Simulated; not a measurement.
`F[Si](Cl)(Cl)Cl` + acetic acid → `CC(=O)O[Si](F)(Cl)Cl` + HCl  (ligand exchange at the Si–Cl bond)

Program: an electronic-structure code. Geometries: PBE0-D4/def2-TZVP. ΔE: electronic, gas phase. CCSD(T)/CBS adds triple-zeta CCSD(T) − MP2 to the extrapolated MP2 energy (def2 sets, frozen cores). This one scheme is used for every species. DFT in def2-TZVPP. HSE06 is defined as in plane-wave codes. One conformer a species, not always the lowest.

`F[Si](Cl)(Cl)Cl`:

Z-matrix (Å, degrees):
```
Si
F 1 1.575
Cl 1 2.014 2 108.4
Cl 1 2.014 2 108.4 3 -120.0
Cl 1 2.014 2 108.4 3 120.0
```

`CC(=O)O`:

Cartesian coordinates in Å:
```
C -0.538 0.234 0.760
C 0.436 -0.306 -0.237
O 1.292 -1.118 -0.017
O 0.248 0.232 -1.456
H -0.434 1.319 0.827
H -1.558 0.026 0.430
H -0.359 -0.221 1.730
H 0.912 -0.166 -2.037
```

`CC(=O)O[Si](F)(Cl)Cl`:

```xyz
11

C    -1.904    0.589   -0.208
C    -0.483    0.568    0.243
O     0.031    1.317    1.018
O     0.214   -0.448   -0.345
Si    1.798   -0.747   -0.018
F     2.683    0.496   -0.394
Cl    2.101   -1.238    1.908
Cl    2.311   -2.278   -1.224
H    -2.426    1.420    0.257
H    -1.942    0.675   -1.296
H    -2.383   -0.356    0.057
```

HCl:

Cartesian coordinates in Å:
```
Cl -0.254 0.146 -0.569
H 0.254 -0.146 0.569
```

```tsv
level	ΔE (kJ/mol)	difference from CCSD(T)/CBS
BLYP-D4	5.0	1.9
r2SCAN-D4	8.6	5.5
r2SCAN0-D4	7.6	4.5
HSE06-D4	13.6	10.5
BLYP	13.1	10.0
r2SCANh	10.3	7.2
HSE06	17.6	14.5
BHLYP	5.0	1.9
CAM-B3LYP	5.3	2.2
LC-ωPBE	12.5	9.4
RPA@PBE/def2-TZVPP	-3.9	-7.0
HF/def2-SVP	7.0	3.9
CCSD(T)/def2-SVP	3.8	0.7
HF/def2-QZVPP	-1.2	-4.3
MP2/def2-QZVPP	5.9	2.8
HF/CBS(def2)	-1.4	-4.5
CCSD(T)/CBS	3.1	0
```

Largest T1 diagnostic among the species: 0.015.

The D4 term adds −6.4 kJ/mol with B3LYP and −4.2 kJ/mol with PBE0; it sums over pairs of atoms, weighted by their polarisabilities, and B3LYP, whose exchange is more repulsive, gets the larger term. From BLYP to BHLYP (50 % exact exchange), in def2-TZVPP and without D4, ΔE moves by −8.1 kJ/mol.

B3LYP here is the variant with VWN-RPA as its local correlation; programs differ in this.

CCSD(T)/CBS has its own doubt, a few kJ/mol and more with outer-core shells, so smaller differences from it don't rank the levels.

Wall times of runs on species here (2 to 11 atoms): CCSD(T)/def2-QZVPP single point, 0.95 s on 2 threads; PBE0-D4/def2-TZVPP single point (4 runs), 0.2 to 8.5 s each on 2 to 4 threads, plus one NVIDIA H100 GPU for one of the runs; MP2/def2-QZVPP single point (3 runs), 8.5 to 13 s each on 2 to 4 threads, plus one NVIDIA H100 GPU for one of the runs; PBE0-D4/def2-TZVP vibrational analysis (4 runs), 1.5 s to 2.8 min each on 2 to 4 threads, plus one NVIDIA H100 GPU for one of the runs. The processor was Intel Xeon Platinum 8488C (where recorded). Some hosts and some GPUs were shared, and the program was a development build.
